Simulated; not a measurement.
Reactions of FGaGeH$_{4}$ (`[F][GeH2][GaH2]`).

Program: an electronic-structure code. Geometries: PBE0-D4/def2-TZVP. ΔE: electronic, gas phase. CCSD(T)/CBS adds triple-zeta CCSD(T) − MP2 to the extrapolated MP2 energy (def2 sets, frozen cores). This one scheme is used for every species. Functionals use def2-TZVPP. Elements past krypton have def2 core potentials. For Ga, Ge, Sb outer-core shells are correlated without core-valence functions, which leaves a few kJ/mol of doubt a bond. Scalar relativity is left out up to krypton. One conformer a species, not always the lowest. Close contacts that the SMILES don't draw, and that count in the energies: Ga···O 2.20 Å in `O[Si](O)(O)[O][GaH2]`.

```csv
reaction,ωB97M-V (eV),B2PLYP (eV),r2SCAN-D4 (eV),PBE-D4 (eV)
`[F][GeH2][GaH2]` + `BC` → `B[CH2][GeH2][F]` + `[GaH3]`,0.24,0.27,0.27,0.33
`[F][GeH2][GaH2]` + `O[SiH3]` → `[F][GeH2][O][SiH3]` + `[GaH3]`,-0.24,-0.25,-0.21,-0.05
`[F][GeH2][GaH2]` + `[OH][SbH2]` → `[GaH2][O][SbH2]` + `[F][GeH3]`,-0.47,-0.54,-0.47,-0.36
`[F][GeH2][GaH2]` + `O[Si](O)(O)O` → `O[Si](O)(O)[O][GaH2]` + `[F][GeH3]`,-0.67,-0.65,-0.68,-0.51
`[F][GeH2][GaH2]` → `[F][GaH2]` + `[GeH2]`,1.52,1.51,1.74,1.64
`[F][GeH2][GaH2]` + H₂ → `[GaH2][GeH3]` + H–F,0.33,0.35,0.37,0.31
`[F][GeH2][GaH2]` + SiH₄ → `[SiH3][GeH2][GaH2]` + H–F,0.33,0.37,0.27,0.15
`[F][GeH2][GaH2]` → `[GaH3]` + `[F][GeH]`,1.42,1.44,1.66,1.52
```

(1) Give the CCSD(T)/CBS values in the same order. (An estimate is asked.)

Largest T1 diagnostic: 0.016, for `[GaH2][O][SbH2]`.

## Answers

(1) Computed: 0.22, -0.23, -0.51, -0.68, 1.60, 0.25, 0.17, 1.54 eV.

Wall-clock times of runs on species here (2 to 11 atoms): PBE0-D4/def2-TZVPP single point (19 runs), 0.05 to 14 s each on 2 to 4 threads, plus one NVIDIA H100 GPU for one of the runs; PBE0-D4/def2-TZVP vibrational analysis (18 runs), 0.15 s to 4.1 min each on 2 to 4 threads, plus one NVIDIA H100 GPU for 2 of the runs. They ran on various AMD EPYC, Arm Neoverse and Intel Xeon processors (where recorded). Some hosts and some GPUs were shared, and the program was a development build.
